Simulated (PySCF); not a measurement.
bromotrifluoromethane (CBrF$_{3}$), singlet, at a GFN2-xTB geometry. Base run: TPSS/6-31G** (PySCF).

Input for PySCF:
```python
from pyscf import gto, scf, dft

mol = gto.M(
    atom='''
F    -1.25521109   -0.59016274   -1.10733380
C    -0.81788382    0.01960982   -0.02293889
F    -1.31527921   -0.58708967    1.03701563
F    -1.24067541    1.26863000   -0.03657222
Br    1.12022270   -0.02685878    0.03141848
''',
    basis='6-31g**',
    verbose=4,
)

mf = dft.RKS(mol)
mf.xc = 'tpss'
mf.kernel()
```

All variants below ran on the same shared machine, one core each. Differences are taken from the largest grid of the series, which the next largest meets within 10 µEh (grids.level = 7: -2911.400085 Eh). The cheapest run took around 1.9 core-seconds (rough).

```
setting                                    grid points  cost, times the cheapest (rough)  difference in total energy (µEh)
-----------------------------------------  -----------  --------------------------------  --------------------------------
grids.atom_grid = (30, 110)                      12280                                 1                             -4993
grids.level = 1                                  28416                                 2                               -72
grids.prune = dft.gen_grid.treutler_prune        70408                                 3                                 1
base                                             77328                                 4                                 2
grids.prune = off                               129664                                 7                                 2
grids.level = 5                                 219352                                 9                                 0
grids.level = 7                                 440128                                20                         reference
```

Times come from a shared machine, hold the start-up and are rough.
